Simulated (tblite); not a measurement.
Compound: C₆H₁₅GeN.
Numbering: `[CH3:1][N:2]([CH3:3])[GeH:4]1[CH2:5][CH2:6][CH2:7][CH2:8]1` (hydrogens: H9, H10, H11 on C1; H12, H13, H14 on C3; H15 on Ge4; H16, H17 on C5; H18, H19 on C6; H20, H21 on C7; H22, H23 on C8)

Computed with GFN2-xTB (tblite), gas phase: L-BFGS steps from a force-field or distance-geometry start until the largest atomic force falls under 0.01 eV/Å.

Step 71: E = -689.1910 eV
```
atom  x, y, z in Å  |  force x, y, z in eV/Å
C1     -2.1201   -1.1704    0.7918    0.008   0.049  -0.055
N2     -1.7140   -0.2041   -0.2004   -0.013  -0.003  -0.077
C3     -2.7232    0.7957   -0.4658    0.008   0.002  -0.047
Ge4    -0.0302    0.0479   -0.8578    0.004  -0.008  -0.019
C5      1.3005   -1.3304   -0.3360    0.003   0.019   0.017
C6      2.5381   -0.4947   -0.0138    0.014   0.016  -0.007
C7      2.1083    0.7554    0.7575    0.025  -0.016   0.017
C8      1.0683    1.5200   -0.0602    0.024  -0.003   0.037
H9     -1.3251   -1.8910    0.9707    0.055   0.070  -0.031
H10    -2.3771   -0.6832    1.7393   -0.010  -0.028   0.051
H11    -2.9979   -1.7245    0.4439   -0.064   0.016   0.003
H12    -3.5947    0.3449   -0.9568   -0.003   0.034   0.086
H13    -3.0545    1.2893    0.4565   -0.014  -0.045  -0.021
H14    -2.3132    1.5604   -1.1279   -0.017  -0.081   0.006
H15    -0.2274    0.2510   -2.3563   -0.051   0.003  -0.006
H16     1.5044   -2.0821   -1.0956    0.018   0.028   0.002
H17     0.9685   -1.8494    0.5633    0.008  -0.035   0.007
H18     3.0262   -0.1736   -0.9373   -0.044  -0.046  -0.036
H19     3.2615   -1.0806    0.5570    0.006   0.039   0.045
H20     2.9751    1.3828    0.9757   -0.001  -0.008   0.031
H21     1.6622    0.4477    1.7066    0.026  -0.010   0.001
H22     0.5051    2.2080    0.5670    0.008   0.022   0.013
H23     1.5545    2.1074   -0.8382    0.009  -0.015  -0.015
```

Step 72: E = -689.1929 eV
```
atom  x, y, z in Å  |  force x, y, z in eV/Å
C1     -2.1220   -1.1716    0.7914    0.000   0.051  -0.078
N2     -1.7204   -0.2140   -0.2107    0.007   0.030  -0.064
C3     -2.7243    0.7926   -0.4680   -0.020   0.023  -0.056
Ge4    -0.0330    0.0502   -0.8556    0.037  -0.011   0.011
C5      1.2994   -1.3273   -0.3352    0.024  -0.002   0.030
C6      2.5398   -0.4952   -0.0144   -0.001   0.027   0.001
C7      2.1116    0.7551    0.7561    0.014   0.005   0.038
C8      1.0703    1.5209   -0.0584    0.017  -0.003   0.033
H9     -1.3250   -1.8896    0.9693    0.045   0.050  -0.023
H10    -2.3782   -0.6818    1.7378    0.008  -0.008   0.048
H11    -3.0015   -1.7242    0.4473   -0.068  -0.015   0.011
H12    -3.5991    0.3486   -0.9577   -0.016   0.019   0.064
H13    -3.0545    1.2821    0.4564    0.003  -0.032  -0.003
H14    -2.3142    1.5604   -1.1275   -0.018  -0.097   0.015
H15    -0.2290    0.2536   -2.3525   -0.052   0.006  -0.019
H16     1.5027   -2.0775   -1.0969    0.005   0.019   0.025
H17     0.9710   -1.8444    0.5673    0.001  -0.044  -0.027
H18     3.0272   -0.1764   -0.9385   -0.026  -0.044  -0.039
H19     3.2616   -1.0803    0.5604   -0.004   0.037   0.017
H20     2.9769    1.3833    0.9764    0.019  -0.003   0.014
H21     1.6686    0.4473    1.7062    0.005  -0.018   0.011
H22     0.5114    2.2115    0.5708    0.020   0.016  -0.008
H23     1.5560    2.1033   -0.8409   -0.001  -0.006   0.000
```

Task: Estimate the geometry and energy of step 73. (The exact step hangs on the optimiser's Hessian estimate; all steps are aligned on step 72, rigid shifts and turns removed.)

Result: E = -689.1947 eV, largest force 0.083 eV/Å
```
atom  x, y, z in Å  |  force x, y, z in eV/Å
C1     -2.1240   -1.1721    0.7898   -0.007   0.022  -0.065
N2     -1.7260   -0.2236   -0.2223   -0.006   0.054  -0.033
C3     -2.7251    0.7903   -0.4696   -0.043   0.031  -0.037
Ge4    -0.0343    0.0517   -0.8548    0.048  -0.005   0.035
C5      1.2992   -1.3250   -0.3344    0.037  -0.017   0.035
C6      2.5415   -0.4951   -0.0143   -0.014   0.025   0.012
C7      2.1140    0.7549    0.7558   -0.001   0.024   0.049
C8      1.0722    1.5219   -0.0565    0.009  -0.003   0.020
H9     -1.3228   -1.8860    0.9695    0.006   0.045  -0.024
H10    -2.3807   -0.6796    1.7364    0.032  -0.002   0.002
H11    -3.0053   -1.7264    0.4499   -0.030  -0.016   0.027
H12    -3.6055    0.3542   -0.9544   -0.026  -0.004   0.037
H13    -3.0518    1.2769    0.4581    0.033  -0.025  -0.006
H14    -2.3146    1.5576   -1.1284   -0.018  -0.081   0.009
H15    -0.2313    0.2553   -2.3509   -0.046   0.007  -0.018
H16     1.5024   -2.0726   -1.0988   -0.003   0.006   0.038
H17     0.9731   -1.8425    0.5693   -0.001  -0.046  -0.052
H18     3.0281   -0.1790   -0.9395   -0.011  -0.039  -0.034
H19     3.2616   -1.0787    0.5648   -0.008   0.034  -0.011
H20     2.9780    1.3837    0.9780    0.033   0.001   0.006
H21     1.6723    0.4457    1.7058   -0.005  -0.017   0.017
H22     0.5167    2.2156    0.5733    0.030   0.005  -0.027
H23     1.5577    2.0992   -0.8437   -0.010   0.000   0.019
```

The energy changes by -0.0018 eV. The first-order estimate −F·Δx gives -0.0025 eV and the mean of the old and new forces, exact on a quadratic surface, -0.0018 eV. The step makes an angle of 68° with the force vector and moves no atom by more than 0.016 Å.

What follows is the cost of the whole relaxation. On one thread of an Intel Xeon Platinum 8488C, no GPU (shared host), this took 1.6 s wall.
